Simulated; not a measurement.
`CC[SiH](F)F` + H₂ → `CC[SiH2]F` + H–F at 500 K and 1 bar (hydrogenolysis of the Si–F bond).

Gas-phase electronic energies from the program, PBE0-D4/def2-TZVP geometries. CBS: MP2 limit from def2 TZ/QZ plus the TZ coupled-cluster correction, frozen cores. This one scheme is used for every species. One conformer a species, not always the lowest.

```tsv
species	CCSD(T)/CBS energy (Eh)	H − E (kJ/mol)	S (J/(mol·K))
`CC[SiH](F)F`	-568.53263	256.2	401.9
H₂	-1.17544	41.0	145.5
`CC[SiH2]F`	-469.26003	265.3	377.6
H–F	-100.39570	39.4	188.7
```

H − E and S are ideal-gas, rigid-rotor, harmonic terms from PBE0-D4/def2-TZVP, for one conformer and one mirror image of each species. For small species the MP2-based limit differs from directly extrapolated CCSD(T) by up to some mEh (0.8 for H₂); such offsets cancel only in part. 1 Eh = 2625.50 kJ/mol, R = 8.31446 J/(mol·K).

Q: By hand: ΔE, ΔH, ΔS and ΔG.

A: ΔE = (-469.26003) + (-100.39570) − (-568.53263) − (-1.17544) = 0.05234 Eh = 137.4 kJ/mol. Δ(H − E) = 265.3 + 39.4 − 256.2 − 41.0 = 7.5, so ΔH = 144.9 kJ/mol. ΔS = 377.6 + 188.7 − 401.9 − 145.5 = 18.9 J/(mol·K). ΔG = 144.9 − 500 × (18.9)/1000 = 135.5 kJ/mol.

Q: By hand: the equilibrium constant, and the temperature at which ΔG would vanish if ΔH and ΔS stayed fixed.

A: log₁₀ K = −ΔG/(RT ln 10) = -14.2. ΔG = 0 at ΔH/ΔS = 7667 K, far beyond where these terms or the molecules hold.

ΔH outweighs TΔS. A doubt of 5 kJ/mol in ΔE shifts log₁₀ K by 0.5 here. Other conformers and mirror images would add mixing entropy, several J/(mol·K) or more a flexible species. These are equilibria of isolated gas molecules and say nothing of rates. Largest T1 diagnostic: 0.011 (customary marks: 0.02 for closed shells, 0.045 for open ones).

Wall-clock times of runs on species here (2 to 11 atoms): PBE0-D4/def2-TZVP relaxation (4 runs), 0.15 to 22 s each on 2 to 4 threads, plus one NVIDIA H100 GPU for one of the runs; PBE0-D4/def2-TZVP vibrational analysis (4 runs), 0.15 s to 2.6 min each on 2 to 4 threads, plus one NVIDIA H100 GPU for one of the runs. They ran on AMD EPYC 7R13 or Arm Neoverse V1 (where recorded). Some hosts and some GPUs were shared, so the times are rough. The program was a development build.
